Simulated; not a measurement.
Born–Oppenheimer molecular dynamics of F3GeH5Si (10 atoms, charge 0, multiplicity 1). It starts at the highest image of a converged band. Of that band: Neighbouring images differ by up to 2.5 eV, so the band resolves the path poorly. A vibrational analysis at the climbing image gives one clearly imaginary mode, 1574i cm⁻¹: a first-order saddle point.

These are results of RKS PBE-D4/def2-SVP, not measurements.

* ensemble: NVE (velocity Verlet)
* time step: 0.5 fs
* steps asked: 200
* starting velocities drawn for: 100 K
* seed: 5677

First frame:

```xyz
10
Properties=species:S:1:pos:R:3
Ge -0.398 -1.094 -0.023
Si 0.209 1.458 0.098
F -0.657 -2.820 -0.163
F -0.743 -0.957 1.692
F -1.431 -0.626 -1.364
H 1.047 -0.338 -0.254
H 1.323 -1.437 -0.426
H 1.203 1.823 1.167
H 0.610 2.067 -1.217
H -1.164 1.925 0.491
```

**Question.** How far do the bonds stretch over the last three quarters of this one trajectory? (Pairs bonded in most of those frames.)

**Answer.** 
| bond | mean (Å) | spread (Å) | shortest | longest |
| --- | --- | --- | --- | --- |
| Ge1–Si2 | 2.379 | 0.095 | 2.25 | 2.55 |
| Ge1–F3 | 1.757 | 0.015 | 1.74 | 1.78 |
| Ge1–F4 | 1.764 | 0.021 | 1.73 | 1.79 |
| Ge1–F5 | 1.772 | 0.022 | 1.73 | 1.80 |
| Si2–H8 | 1.500 | 0.016 | 1.47 | 1.53 |
| Si2–H9 | 1.499 | 0.023 | 1.46 | 1.53 |
| Si2–H10 | 1.503 | 0.011 | 1.48 | 1.52 |
| H6–H7 | 0.775 | 0.050 | 0.70 | 0.84 |

Mean temperature of the second half: 2597 K. The conserved energy stayed within 0.26 meV per atom of its start (net change -0.074 meV per atom), so the integration is sound. The system heated up, since it started high on the potential surface and ran downhill. A run of 0.1 ps of so small a system gives no equilibrium averages. The orbitals stay closed-shell, which can raise the energy where a bond breaks towards radicals; this wasn't checked here.

Run time: 3.5 min on 2 threads of Intel(R) Xeon(R) 6975P-C (Granite Rapids) (shared host), peak memory 0.17 GiB.
